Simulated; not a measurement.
Reaction (formal exchange of groups at a B–N bond): `NBBr` + `C=O` → `O=CBBr` + NH₃

Program: an electronic-structure code. Geometries: PBE0-D4/def2-TZVP. ΔE: electronic, gas phase. CBS: MP2 limit from def2 TZ/QZ plus the TZ coupled-cluster correction, frozen cores. This one scheme is used for every species. DFT in def2-TZVPP. B3LYP here is the variant with VWN-RPA as its local correlation; programs differ in this. For Br outer-core shells are correlated without core-valence functions, which leaves a few kJ/mol of doubt a bond. Scalar relativity is left out up to krypton. One conformer a species, not always the lowest.

Task: Is it downhill or uphill in electronic energy at CCSD(T)/CBS, and by how much? (An estimate is asked.)

Result: Computed: Uphill: ΔE = +145.0 kJ/mol.

Task: What do these levels give: LDA (SPW92), r2SCAN-D4, PBE0-D4, BHLYP-D4, PBE, revPBE, r2SCAN, B3LYP, CCSD/def2-SVP, CCSD(T)/def2-SVP, CCSD/def2-TZVPP, HF/CBS(def2)? (Estimate.)

Result: the program gave: LDA (SPW92) 151.7, r2SCAN-D4 146.6, PBE0-D4 147.4, BHLYP-D4 153.0, PBE 142.7, revPBE 139.6, r2SCAN 146.9, B3LYP 149.4, CCSD/def2-SVP 164.4, CCSD(T)/def2-SVP 163.3, CCSD/def2-TZVPP 148.5, HF/CBS(def2) 155.5 kJ/mol.

Largest T1 diagnostic among the species: 0.015.

From PBE to PBE0 (25 % exact exchange), in def2-TZVPP and without D4, ΔE moves by +5.5 kJ/mol. Leaving LDA and LC-ωPBE aside and taking each functional with its dispersion term where it has one, the values, not all of them listed here, spread over 13.6 kJ/mol, from revPBE-D4 to BHLYP-D4. LDA lies +8.9 kJ/mol from PBE without D4. At CCSD(T), def2-SVP lies +18.3 kJ/mol from the extrapolated value and def2-TZVPP +1.9 kJ/mol.

Wall-clock times of runs on species here (4 to 6 atoms): revPBE-D4/def2-TZVPP single point (4 runs), 0.35 to 5.5 s each; PBE-D4/def2-TZVPP single point (4 runs), 0.4 to 6 s each; LC-wPBE/def2-TZVPP single point (2 runs), 0.75 to 8 s each; PBE0-D4/def2-TZVP vibrational analysis (4 runs), 4 s to 4.5 min each. They ran on 2 threads of AMD EPYC 7571 or AMD EPYC 7R13 (where recorded). Some hosts were shared with other jobs. The program was a development build.
